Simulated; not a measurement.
A set of 12 reactions (redistribution), with CCSD(T)/CBS values in kJ/mol:

```csv
reaction,ΔE
`[CH3][GeH]([F])[F]` + `C[S][GeH]` → `[CH3][Ge]([CH3])([F])[F]` + `[SH][GeH]`,-48.5
`O[SiH](Cl)Br` + `C=N[SiH](N)[SiH3]` → `C=N[SiH](O)Br` + `N[SiH]([SiH3])Cl`,-14.7
`[CH3][GeH]([CH3])[CH3]` + `C#[C][Hf]([Cl])([Cl])[Cl]` → `C#[C][GeH]([CH3])[CH3]` + `[CH3][Hf]([Cl])([Cl])[Cl]`,27.7
`[Cl][GeH]` + `NB1CCO1` → `[NH2][Ge][Cl]` + `B1CCO1`,11.0
`CO[SiH](Cl)[GeH3]` + `N[SiH](F)[SeH]` → `N[SiH](Cl)[GeH3]` + `CO[SiH](F)[SeH]`,-11.2
`[SiH3][SiH2]Br` + `F[Si@H](Cl)[C@H]1BO1` → `F[SiH](Cl)[SiH2][SiH3]` + `BrC1BO1`,149.6
`F[SiH2]C1=C[SiH2]1` + `FC[SiH2][SiH3]` → `[SiH3]C1=C[SiH2]1` + `FC(F)[SiH2][SiH3]`,196.3
`C#[C][AlH][CH2]C` + `[SiH3]/C=C\S` → `C[CH2][AlH][SH]` + `C#C/C=C\[SiH3]`,-90.8
`Cl[SiH2]O[SiH](Cl)Cl` + `N[SiH](C=O)CO` → `O[SiH](Cl)O[SiH2]Cl` + `N[SiH](C=O)CCl`,-62.8
`B[CH](C)[ZnH]` + `CC1=C[SiH2]1` → `[ZnH][C]1=C[SiH2]1` + `BC(C)C`,34.3
`[SiH3][SiH2]Br` + `B[C@@H](F)[C@H](O)F` → `OC(F)[SiH2][SiH3]` + `BC(F)Br`,132.4
`FC1C[SiH2]1` + `[F][In]([F])[Cl]` → `F[C@H]1C[Si@@H]1F` + `[F][InH][Cl]`,-90.1
```

Gas-phase electronic energies from the program, PBE0-D4/def2-TZVP geometries. CBS: MP2 limit from def2 TZ/QZ plus the TZ coupled-cluster correction, frozen cores. Double bonds are as drawn, so ΔE can hold a change between cis and trans. DFT in def2-TZVPP. B3LYP here is the variant with VWN-RPA as its local correlation; programs differ in this. Elements past krypton have def2 core potentials. For Br, Ge, Hf, In, Se outer-core shells are correlated without core-valence functions, which leaves a few kJ/mol of doubt a bond. Scalar relativity is left out up to krypton. One conformer a species, not always the lowest. Close contacts that the SMILES don't draw, and that count in the energies: Br···B 2.28 Å in `BC(F)Br`.

(1) Give the mean, mean absolute and largest difference (level minus CCSD(T)/CBS, kJ/mol) for: PBE-D4, B3LYP-D4, ωB97X-V, ωB97M-V, B2PLYP, r2SCAN, PBE0, MP2/def2-TZVPP, CCSD/def2-TZVPP, MP2/def2-QZVPP, SCS-MP2/def2-QZVPP, HF/CBS(def2), MP2/CBS(def2), CCSD/CBS(def2). (Estimate.)

The largest T1 diagnostic in the set is 0.016, for `[F][In]([F])[Cl]` (customary mark 0.02).

CCSD(T)/CBS is a level of theory with its own doubt, and the functionals carry their triple-zeta basis error, so these figures describe this set and don't rank the functionals.

Results:

(1) The calculation gave: 
| level | mean | mean absolute | largest |
| --- | --- | --- | --- |
| PBE-D4 | -3.5 | 10.3 | -31.8 |
| B3LYP-D4 | -1.3 | 4.2 | -9.6 |
| ωB97X-V | -1.0 | 3.5 | -13.3 |
| ωB97M-V | -0.5 | 2.9 | -9.3 |
| B2PLYP | -0.3 | 1.9 | -4.1 |
| r2SCAN | -1.7 | 4.6 | -13.4 |
| PBE0 | -1.3 | 6.3 | -14.7 |
| MP2/def2-TZVPP | 0.0 | 2.2 | 4.3 |
| CCSD/def2-TZVPP | -0.3 | 3.2 | 7.6 |
| MP2/def2-QZVPP | 0.7 | 2.6 | 8.0 |
| SCS-MP2/def2-QZVPP | 1.1 | 2.3 | 5.5 |
| HF/CBS(def2) | 4.3 | 10.4 | 44.7 |
| MP2/CBS(def2) | 1.0 | 3.2 | 9.6 |
| CCSD/CBS(def2) | 0.7 | 2.9 | 10.1 |

Wall times of runs on species here (3 to 14 atoms): PBE-D4/def2-TZVPP single point (47 runs), 0.45 to 17 s each on 2 to 4 threads, plus one NVIDIA H100 GPU for 5 of the runs; B3LYP-D4/def2-TZVPP single point (47 runs), 0.55 to 20 s each on 2 to 4 threads, plus one NVIDIA H100 GPU for 5 of the runs; B97M-V/def2-TZVPP single point (28 runs), 1.2 to 26 s each on 2 to 4 threads; MP2/def2-QZVPP single point (43 runs), 3.2 to 57 s each on 2 to 4 threads, plus one NVIDIA H100 GPU for 6 of the runs; CCSD(T)/def2-QZVPP single point (2 runs), 8 to 65 s each on 2 to 4 threads; PBE0-D4/def2-TZVP vibrational analysis (27 runs), 4.3 s to 6.4 min each on 2 to 4 threads. They ran on various AMD EPYC, Arm Neoverse and Intel Xeon processors (where recorded). Some hosts and some GPUs were shared, and the program was a development build.
